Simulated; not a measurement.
The input (input.yaml):

```yaml
crystal:
  periodic: [false, false, false]
  atoms:
    - { symbol: Sn, position_ang: [0.0, 0.0, 0.0] }
    - { symbol: O, position_ang: [0.0, 0.0, 2.31] }
    - { symbol: H, position_ang: [-0.9095, -0.2814, 2.6471] }
    - { symbol: H, position_ang: [1.6408, 0.0, -0.5794] }
    - { symbol: H, position_ang: [-0.8195, 1.4198, -0.5794] }
    - { symbol: H, position_ang: [-0.8195, -1.4198, -0.5794] }
    - { symbol: H, position_ang: [1.0647, -1.6168, 0.6433] }
    - { symbol: H, position_ang: [0.8094, -1.2292, 1.6366] }
basis:
  gaussian: { orbitals: def2-SVP }
hamiltonian:
  xc: pbe
  dispersion: d4
relax:
  f_tol: 0.15
  max_steps: 25
  restrain:
    - { distance: [0, 6], at: 1.74, k: 30.0 }
    - { distance: [7, 1], at: 1.01, k: 30.0 }
    - { distance: [0, 1], at: 3.16, k: 30.0 }
    - { distance: [7, 6], at: 1.86, k: 30.0 }
```

Command:

```bash
$ dft run input.yaml --threads 1 --pin off --max-ram 2048MiB --backend cpu --events-out ev --progress --plain --runs-dir out
```

Hardware: 1 thread of Arm Neoverse V2, with other jobs on the host.

Question: Roughly how long does this run take, and how much memory?

Answer: 29 s, with a peak of 0.12 GiB, for 21 ionic steps.
